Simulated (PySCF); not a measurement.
Static response to an electric field

Compound: C₇H₆O.
Structure used (GFN2-xTB), in Å, numbered top down from 1:
```xyz
14
C7H6O angstrom
O     -0.3601    2.5582   -0.0949
C     -0.2874    1.2016   -0.0275
C     -1.4178    0.3803    0.1959
C     -1.3430   -0.9977    0.2649
C     -0.1339   -1.7054    0.1186
C      0.9256   -0.8851   -0.0941
C      0.8609    0.4874   -0.1642
C      2.1973   -0.1496   -0.3338
H     -1.2747    2.8375    0.0318
H     -2.3814    0.8591    0.3177
H     -2.2528   -1.5536    0.4388
H     -0.0965   -2.7820    0.1760
H      2.6428   -0.1782   -1.3221
H      2.9203   -0.0733    0.4708
```

Level: PBE0/def2-SVPD (PySCF), static field, nuclei fixed, core orbitals frozen in the response. The polarisability tensor in these axes (au):

```
x   99.04 -2.72 -7.50
y   -2.72 94.43 -2.19
z   -7.50 -2.19 50.99
```

Diagonalise the tensor; give its mean and Δα, where Δα² is half the sum of the squared differences of the eigenvalues.

Principal values 49.69, 93.72 and 101.04 au; mean 81.49 au = 12.07 Å³ = 13.44 × 10⁻⁴⁰ C²·m²/J; Δα = 48.11 au (59 % of the mean).

What is the dipole moment, and where does it point?

(-1.25, -0.18, 0.21) D, 1.28 D in size, pointing from the negative to the positive side. Measured along this direction, the outermost atoms are H13 and H14 at the negative end and H11 at the positive end.

In TDDFT the mean static polarisability is Σ f/ω² over all singlet excitations (ω in hartree). How much of it do the 6 lowest give? Their energies (eV) and oscillator strengths: 5.26, 0.0019; 5.80, 0.0018; 6.08, 0.0008; 6.39, 0.0000; 6.42, 0.0055; 6.53, 0.3640.

They add up to 6.52 au, 8.0 % of the 81.49 au; the largest single term is 6.31 au, from the state at 6.53 eV. Terms in order: 0.05, 0.04, 0.02, 0.00, 0.10, 6.31 au. Higher excitations give the rest. The strengths listed sum to 0.374.

Molar refractivity from α?

Lorentz–Lorenz: R = (4π/3)N_A α = 2.5225 cm³/(mol·Å³) × 12.07 Å³ = 30.5 cm³/mol, in the limit of long wavelengths.

Directions of the eigenvectors, and the extent of the frame along each?

Largest value along (0.93, -0.34, -0.12), where the nuclei span 5.24 Å; middle along (0.33, 0.94, -0.11), 4.95 Å; least along (0.15, 0.06, 0.99), 1.82 Å. The response follows the extents in order.

What would n − 1 = 2πNα be for an ideal gas of these molecules at 400 K and 1 atm, electronic part alone?

N = p/kT = 1.8347 × 10¹⁹ cm⁻³, so n − 1 = 2π × N × 12.07 × 10⁻²⁴ cm³ = 1392 × 10⁻⁶ at long wavelengths.

Isolated species at its GFN2-xTB geometry (one conformer only).

Timing: the TDDFT PBE0/def2-SVPD run behind this (14 atoms in its input) took 38 s (wall time) on one thread of Intel Xeon Platinum 8488C, with a peak memory of 0.87 GiB. The host was shared with other jobs.
